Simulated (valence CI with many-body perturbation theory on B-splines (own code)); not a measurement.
## Level structure of No⁶⁹⁺

Method: valence CI with perturbative core correlation (CI+MBPT): five valence electrons over a frozen Dirac-Fock core [Ar] 3d10, radial functions for each j: 9 s, 9 p, 8 d, 6 f, 3 g, 1 h, with the one-electron correlation potential Σ1, the two-electron term Σ2, the three-electron term Σ3, Breit, model QED; selected CI, second order for the rest (own B-spline code, finite nucleus).

The last digits are not significant, and no measured levels were compared; by estimate large intervals hold to a few tenths of a per cent, small ones and those within an open d or f shell to about a per cent. Among the levels kept, up to 550 cm⁻¹ of a level comes from second order outside the variational space, and about a tenth of that is noise between levels of different J, which matters for small intervals.

Levels 1 to 45 of 60, with energies above the lowest level, (4s^2 4p1/2^2 4p3/2) J=3/2. "Leading %" is the weight of the configuration and term that name the level; weights of strongly mixed levels are sums over their largest components and can fall short. In the jj column 3d3/2^4 stands for four electrons in 3d with j = 3/2. Lifetimes count E1, E2, E3, M1 and M2 decay at the calculated energies, and are blank where another channel may lead or the interval is too uncertain; long ones can be off by a factor of two.

```tsv
No.	Configuration	Term	J	E (Ry)	Leading %	g	Second component	Lifetime	Leading jj
1	4s2.4p3	2P°	3/2	0.000	49	1.331	27 % 4s2.4p3 2D°		4s^2 4p1/2^2 4p3/2 (100 %)
2	4s2.4p2.4d	2D	3/2	19.013	43	0.783	32 % 4s2.4p2.4d 4F	16.6 ps	4s^2 4p1/2^2 4d3/2 (100 %)
3	4s2.4p2.4d	2D	5/2	27.752	36	1.193	19 % 4s2.4p2.4d 4D	812 fs	4s^2 4p1/2^2 4d5/2 (99 %)
4	4s2.4p3	4S°	3/2	39.679	55	1.457	44 % 4s2.4p3 2D°	696 ps	4s^2 4p1/2 4p3/2^2 (100 %)
5	4s2.4p3	2D°	5/2	40.261	99	1.187		2.07 ns	4s^2 4p1/2 4p3/2^2 (99 %)
6	4s2.4p3	2P°	1/2	41.079	99	0.649		1.08 ns	4s^2 4p1/2 4p3/2^2 (99 %)
7	4s2.4p2.4f	2F°	5/2	48.318	42	0.845	29 % 4s2.4p2.4f 4G°	992 fs	4s^2 4p1/2^2 4f5/2 (99 %)
8	4s2.4p2.4f	2F°	7/2	51.044	37	1.134	17 % 4s2.4p2.4f 4F°	1.88 ps	4s^2 4p1/2^2 4f7/2 (99 %)
9	4s.4p4	4P	5/2	53.023	67	1.458	30 % 4s.4p4 2D	518 fs	4s 4p1/2^2 4p3/2^2 (97 %)
10	4s.4p4	2S	1/2	54.808	62	2.015	23 % 4s.4p4 4P	211 fs	4s 4p1/2^2 4p3/2^2 (94 %)
11	4s.4p4	2P	3/2	54.937	46	1.177	31 % 4s.4p4 2D	114 fs	4s 4p1/2^2 4p3/2^2 (89 %)
12	4s2.4p2.4d	4F	5/2	58.542	46	0.959	44 % 4s2.4p2.4d 2F	22.7 ps	4s^2 4p1/2 4p3/2 4d3/2 (99 %)
13	4s2.4p2.4d	4F	3/2	58.659	40	0.890	26 % 4s2.4p2.4d 4D	1.12 ps	4s^2 4p1/2 4p3/2 4d3/2 (98 %)
14	4s2.4p2.4d	4D	1/2	58.660	80	0.191	13 % 4s2.4p2.4d 2P	23.4 ps	4s^2 4p1/2 4p3/2 4d3/2 (99 %)
15	4s2.4p2.4d	2G	7/2	59.185	56	1.011	25 % 4s2.4p2.4d 2F	95.3 ps	4s^2 4p1/2 4p3/2 4d3/2 (99 %)
16	4s2.4p2.4d	2D	5/2	60.917	38	1.141	24 % 4s2.4p2.4d 2F	57.4 fs	4s^2 4p1/2 4p3/2 4d3/2 (98 %)
17	4s2.4p2.4d	2D	3/2	61.206	35	1.187	26 % 4s2.4p2.4d 2P	39.2 fs	4s^2 4p1/2 4p3/2 4d3/2 (91 %)
18	4s2.4p2.4d	2P	1/2	61.285	39	1.675	33 % 4s2.4p2.4d 4P	49.8 fs	4s^2 4p1/2 4p3/2 4d3/2 (95 %)
19	4s2.4p2.4d	4D	7/2	66.375	48	1.304	36 % 4s2.4p2.4d 4F	261 ps	4s^2 4p1/2 4p3/2 4d5/2 (100 %)
20	4s2.4p2.4d	2G	9/2	67.066	65	1.177	35 % 4s2.4p2.4d 4F	3.84 ns	4s^2 4p1/2 4p3/2 4d5/2 (100 %)
21	4s2.4p2.4d	2P	3/2	67.211	48	1.323	23 % 4s2.4p2.4d 4P	1.08 ps	4s^2 4p1/2 4p3/2 4d5/2 (99 %)
22	4s2.4p2.4d	2F	5/2	67.434	39	1.106	26 % 4s2.4p2.4d 2D	1.14 ps	4s^2 4p1/2 4p3/2 4d5/2 (99 %)
23	4s2.4p2.4d	4P	5/2	68.488	41	1.292	37 % 4s2.4p2.4d 2D	360 fs	4s^2 4p1/2 4p3/2 4d5/2 (98 %)
24	4s2.4p2.4d	2F	7/2	68.694	67	1.134	17 % 4s2.4p2.4d 4F	446 fs	4s^2 4p1/2 4p3/2 4d5/2 (99 %)
25	4s2.4p2.4d	2D	3/2	68.994	60	0.936	22 % 4s2.4p2.4d 2P	660 fs	4s^2 4p1/2 4p3/2 4d5/2 (99 %)
26	4s2.4p2.4d	2P	1/2	69.138	55	1.216	38 % 4s2.4p2.4d 2S	537 fs	4s^2 4p1/2 4p3/2 4d5/2 (98 %)
27	4s.4p3.4d	4D°	5/2	71.803	29	1.241	17 % 4s.4p3.4d 6D°	6.65 ps	4s 4p1/2^2 4p3/2 4d3/2 (98 %)
28	4s.4p3.4d	4D°	3/2	71.866	29	1.246	20 % 4s.4p3.4d 6D°	2.18 ps	4s 4p1/2^2 4p3/2 4d3/2 (98 %)
29	4s.4p3.4d	4P°	1/2	71.911	48	2.292	25 % 4s.4p3.4d 6D°	8.66 ps	4s 4p1/2^2 4p3/2 4d3/2 (98 %)
30	4s.4p3.4d	2F°	7/2	72.444	25	1.219	22 % 4s.4p3.4d 4F°	6.49 ps	4s 4p1/2^2 4p3/2 4d3/2 (97 %)
31	4s.4p3.4d	2D°	3/2	73.513	34	1.004	14 % 4s.4p3.4d 4D°	207 fs	4s 4p1/2^2 4p3/2 4d3/2 (92 %)
32	4s.4p3.4d	2F°	5/2	74.066	35	0.924	21 % 4s.4p3.4d 4G°	104 fs	4s 4p1/2^2 4p3/2 4d3/2 (95 %)
33	4s.4p3.4d	4D°	1/2	74.146	45	0.542	30 % 4s.4p3.4d 2P°	128 fs	4s 4p1/2^2 4p3/2 4d3/2 (95 %)
34	4s2.4p.4d2	4G°	5/2	78.023	48	0.758	35 % 4s2.4p.4d2 2F°	144 fs	4s^2 4p1/2 4d3/2^2 (95 %)
35	4s.4p3.4d	4F°	9/2	79.484	51	1.332	25 % 4s.4p3.4d 6D°	14.4 ps	4s 4p1/2^2 4p3/2 4d5/2 (98 %)
36	4s2.4p.4d2	2P°	1/2	80.174	46	0.642	35 % 4s2.4p.4d2 4D°	59.8 fs	4s^2 4p1/2 4d3/2^2 (95 %)
37	4s.4p3.4d	4D°	5/2	80.603	29	1.365	20 % 4s.4p3.4d 4P°	453 fs	4s 4p1/2^2 4p3/2 4d5/2 (98 %)
38	4s2.4p.4d2	2D°	3/2	80.660	37	0.833	27 % 4s2.4p.4d2 4F°	35.2 fs	4s^2 4p1/2 4d3/2^2 (87 %)
39	4s2.4p3	2P°	3/2	80.841	48	1.294	26 % 4s2.4p3 2D°	900 fs	4s^2 4p3/2^3 (94 %)
40	4s.4p3.4d	4D°	7/2	81.150	31	1.258	22 % 4s.4p3.4d 2F°	574 fs	4s 4p1/2^2 4p3/2 4d5/2 (95 %)
41	4s.4p3.4d	2D°	3/2	81.366	35	1.103	16 % 4s.4p3.4d 4D°	259 fs	4s 4p1/2^2 4p3/2 4d5/2 (89 %)
42	4s.4p3.4d	4D°	7/2	81.907	32	1.205	27 % 4s.4p3.4d 2F°	145 fs	4s 4p1/2^2 4p3/2 4d5/2 (93 %)
43	4s.4p3.4d	2P°	1/2	82.537	49	0.716	30 % 4s.4p3.4d 4D°	626 fs	4s 4p1/2^2 4p3/2 4d5/2 (98 %)
44	4s.4p3.4d	2P°	3/2	82.796	31	1.329	13 % 4s.4p3.4d 2D°	146 fs	4s 4p1/2^2 4p3/2 4d5/2 (93 %)
45	4s.4p3.4d	2D°	5/2	83.078	34	1.103	22 % 4s.4p3.4d 2F°	141 fs	4s 4p1/2^2 4p3/2 4d5/2 (92 %)
```

Where two levels of one J and parity lie close, their mixing, g and order are uncertain.

The ionisation energy to 4s2.4p2 3P_0 of the next ion comes out as 5113 eV (NIST: 5110 ± 50 eV (theoretical)). All 60 levels together are meant to be complete up to 89.513 Ry.

Cost: the run behind this took 7 min on one thread of Arm Neoverse N1. The host was shared, so the time is rough.
